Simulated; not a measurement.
Ionisation ladder of astatine, from At VI to At VIII. Each ion is in the ground configuration listed by NIST, and IE = E(next ion) - E(this ion). Method: Dirac Kohn-Sham, PBE, spin-unpolarised, spherical densities, finite nucleus; open shells are shared between the two j in proportion to 2j + 1; Fermi nuclear charge, rms radius 5.5391 fm; computed with a radial shooting solver on a logarithmic mesh with Libxc functionals.

| species | configuration | E (hartree) | IE, Delta-SCF (eV) | -e(HOMO) (eV) | HOMO | IE, NIST (eV) | kind | error (eV) |
|---|---|---|---|---|---|---|---|---|
| At VI | [Hg] | -22914.2982 | 75.048 | 68.835 | 6s1/2 | 72 | theory | +3.048 |
| At VII | [Xe] 4f14 5d10 6s1 | -22911.5402 | 87.717 | 81.322 | 6s1/2 | 85 | theory | +2.617 |
| At VIII | [Xe] 4f14 5d10 | -22908.3167 | 132.89 | 121.43 | 5d5/2 | 130 | theory | +2.8 |

Reference values: NIST Atomic Spectra Database (exp. = measured, semi-emp. = semi-empirical, theory = theoretical value adopted there). Errors are taken from the NIST values before rounding. The ionisation energy per charge of the ion left behind rises most, in proportion, at At VIII ([Xe] 4f14 5d10), from 12.531 to 16.612 eV. Spin polarisation and multiplet splitting are left out, so open shells lie too high by an amount that depends on their filling. Sharing an open shell by 2j + 1 raises it above the true ground level by a part of the spin-orbit splitting, which enters the differences from NIST.

Beside tabulated values, note that spin-unpolarised runs miss the spin-polarisation part of the exchange energy of open shells.

Timing: 4 timed runs behind this took 0.12 to 2.5 s of wall time each, on one thread (processor not recorded).
